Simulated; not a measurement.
Program: an electronic-structure code. Geometries: PBE0-D4/def2-TZVP. ΔE: electronic, gas phase. CBS: MP2 limit from def2 TZ/QZ plus the TZ coupled-cluster correction, frozen cores. This one scheme is used for every species. DFT in def2-TZVPP. B3LYP here is the variant with VWN-RPA as its local correlation; programs differ in this. Elements past krypton have def2 core potentials. For Nb outer-core shells are correlated without core-valence functions, which leaves a few kJ/mol of doubt a bond. One conformer a species, not always the lowest.

Consider the formal exchange of groups at the Nb–C bond: `[CH3][Nb](=[NH])([NH2])[F]` + `FCCCl` → `[NH]=[Nb]([NH2])([F])[Cl]` + `CCCF`.

CCSD(T)/CBS gives -202.5 kJ/mol.

**Question.** Another level gave -214.0 kJ/mol. Which?
A. B3LYP/def2-TZVPP
B. PBE/def2-TZVPP
C. MP2/def2-TZVPP
D. B2PLYP/def2-TZVPP

**Answer.** C. MP2/def2-TZVPP -214.0, B2PLYP -209.1, B3LYP -204.6, PBE -200.2 kJ/mol.

Largest T1 diagnostic among the species: 0.020, so the coupled-cluster value is less sure than usual.

From PBE to PBE0 (25 % exact exchange), in def2-TZVPP and without D4, ΔE moves by −4.5 kJ/mol.

CCSD(T)/CBS has its own doubt, a few kJ/mol and more with outer-core shells, so smaller differences from it don't rank the levels.

Wall-clock times of runs on species here: CCSD(T)/def2-TZVPP single point (4 runs), 2.2 s to 6.6 min each. They ran on 2 to 4 threads of various AMD EPYC, Arm Neoverse and Intel Xeon processors, plus one NVIDIA H100 GPU for one of the runs. Shared hosts and GPUs; development build.
